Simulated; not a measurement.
Gas-phase electronic energies from the program, PBE0-D4/def2-TZVP geometries. CBS: MP2 limit from def2 TZ/QZ plus the TZ coupled-cluster correction, frozen cores. DFT in def2-TZVPP. Elements past krypton have def2 core potentials. For Sn outer-core shells are correlated without core-valence functions, which leaves a few kJ/mol of doubt a bond. Each species was taken in one conformer, which may not be the lowest.

`B[CH2][SnH2][Cl]` + `FBO[SiH3]` → `B[SiH2]OBF` + `[CH3][SnH2][Cl]`  (formal exchange of groups at a B–C bond)

`B[CH2][SnH2][Cl]`:

Cartesian coordinates in Å:
```
B 1.401 0.545 0.480
C 0.540 0.466 -0.770
Sn -1.225 -0.417 0.161
Cl -1.185 -2.657 -0.488
H 2.043 -0.403 0.834
H 1.364 1.517 1.181
H 0.781 -0.283 -1.525
H 0.167 1.391 -1.211
H -2.627 0.262 -0.524
H -1.258 -0.423 1.862
```

`FBO[SiH3]`:

```xyz
8

F    -2.300   -0.284   -1.464
B    -1.447   -0.313   -0.452
O    -0.196    0.128   -0.662
Si    1.149    0.267    0.293
H    -1.825   -0.728    0.606
H     1.538    1.695    0.330
H     0.853   -0.221    1.664
H     2.228   -0.543   -0.317
```

`B[SiH2]OBF`:

Cartesian coordinates in Å:
```
B -1.371 -1.583 0.373
Si 0.365 -0.703 -0.092
O 0.176 0.845 -0.669
B 0.645 2.042 -0.290
F 0.295 3.108 -0.995
H -1.350 -2.722 0.738
H -2.429 -1.033 0.315
H 1.243 -0.671 1.115
H 1.064 -1.479 -1.153
H 1.363 2.195 0.658
```

`[CH3][SnH2][Cl]`:

Cartesian coordinates in Å:
```
C -0.271 0.778 0.848
Sn 0.245 -0.762 -0.524
Cl 0.124 0.216 -2.649
H -1.273 1.142 0.620
H -0.249 0.394 1.869
H 0.440 1.597 0.754
H 1.852 -1.311 -0.365
H -0.868 -2.054 -0.553
```

```tsv
level	ΔE (eV)
ωB97M-V	0.57
r2SCAN	0.55
PBE0	0.51
HF/def2-QZVPP	0.47
```

Problem. What does CCSD(T)/CBS give? (An estimate is asked.)

Solution. Computed: +0.57 eV. The listed levels differ from it by 0.00, -0.02, -0.06, -0.10 eV.

Largest T1 diagnostic among the species: 0.013.

In def2-TZVPP, CCSD(T) changes the Hartree–Fock value by +0.10 eV (the triples alone add +0.03 eV) and MP2 changes it by +0.19 eV.

CCSD(T)/CBS has its own doubt, a few kJ/mol and more with outer-core shells, so smaller differences from it don't rank the levels.

Wall-clock times of runs on species here (8 to 10 atoms): PBE0-D4/def2-TZVPP single point (4 runs), 2.1 to 3.7 s each; wB97M-V/def2-TZVPP single point (4 runs), 12 to 15 s each; PBE0-D4/def2-TZVP relaxation (4 runs), 13 to 45 s each; PBE0-D4/def2-TZVP vibrational analysis (3 runs), 74 s to 2.2 min each. They ran on 2 to 4 threads of various AMD EPYC and Arm Neoverse processors (where recorded). Some hosts were shared, and the program was a development build.
